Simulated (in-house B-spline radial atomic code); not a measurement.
## Functionals against NIST's ionisation energies along a row: Au⁺ to At⁺

Ionisation energies as differences of self-consistent total energies from a B-spline radial code for spherical atoms: all electrons, radial basis limit, scalar-relativistic (one-electron X2C), spin-polarised at highest spin, spherical densities; exact exchange is averaged over the determinants of each configuration. No spin-orbit coupling, Breit or QED terms. NIST's values run from ground level to ground level, so in open shells the differences also hold multiplet and fine-structure energies that spherical high-spin averages miss. For p electrons of heavy elements the spin-orbit part alone reaches an electronvolt or more. Columns give computed minus NIST, in eV; a star marks a semi-empirical value. Species are left out where the tabulated value is theory, is uncertain by more than 0.12 eV, or (13 ions, such as In⁴⁺, Te⁴⁺ and Bi⁴⁺) lies off its series for all methods alike, which flatters the means a little.

```json
{"species": "Au⁺", "shell": "5d", "NIST (eV)": "20.20 ± 0.03", "PBEsol": "+0.85", "revTPSS": "+0.71", "AM05": "+0.84", "OLYP": "+0.77"}
{"species": "Hg⁺", "shell": "6s", "NIST (eV)": "18.76", "PBEsol": "+0.44", "revTPSS": "+0.11", "AM05": "+0.40", "OLYP": "+0.10"}
{"species": "Tl⁺", "shell": "6s", "NIST (eV)": "20.43", "PBEsol": "+0.12", "revTPSS": "-0.17", "AM05": "+0.09", "OLYP": "-0.23"}
{"species": "Pb⁺", "shell": "6p", "NIST (eV)": "15.03", "PBEsol": "-1.32", "revTPSS": "-1.54", "AM05": "-1.37", "OLYP": "-1.62"}
{"species": "Bi⁺", "shell": "6p", "NIST (eV)": "16.70", "PBEsol": "-0.83", "revTPSS": "-0.91", "AM05": "-0.87", "OLYP": "-1.09"}
{"species": "At⁺", "shell": "6p", "NIST (eV)": "17.88 ± 0.02*", "PBEsol": "-0.19", "revTPSS": "-0.34", "AM05": "-0.24", "OLYP": "-0.56"}
```

How do the methods rank, and which species is hardest?

Mean absolute (signed) differences: PBEsol 0.62 (-0.15) eV; revTPSS 0.63 (-0.36) eV; AM05 0.63 (-0.19) eV; OLYP 0.73 (-0.44) eV. For Pb⁺, which loses a 6p electron, the nearest method is off by -1.32 eV, the largest such miss. The first two are tied within the accuracy of the references.

Cost: 24 timed runs behind this took 0.33 to 0.86 s of wall time each (median 0.53 s), on one thread (processor not recorded).
